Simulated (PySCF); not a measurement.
**Rotational lines of AtBr**

Lines J+1 ← J of the vibrational ground state, computed from PBE0 constants of AtBr, ¹Σ⁺ (singlet), closed shell (At cc-pVTZ-PP with ECP60, Br cc-pVTZ-PP with ECP10; scalar-relativistic core potentials (PySCF 2.14); masses 209.9871 and 78.9183 u), in MHz:

| J | ν (MHz) |
| --- | --- |
| 0 | 2689.0 |
| 1 | 5377.9 |
| 2 | 8066.9 |
| 3 | 10755.8 |
| 4 | 13444.7 |

Find B0 and the effective bond length r0; with αe = 0.000122 cm⁻¹, find Re.

ν = 2B0(J+1) − 4D(J+1)³ gives B0 = 0.044847 cm⁻¹. With the reduced mass μred = 57.361 u, r0 = √(16.8576/(μred·B0)) (u, cm⁻¹, Å) = 2.5599 Å. Be = B0 + αe/2 = 0.044908 cm⁻¹ gives Re = 2.558 Å.

Spin–orbit coupling is left out, which matters for elements this heavy, above all for dissociation energies.
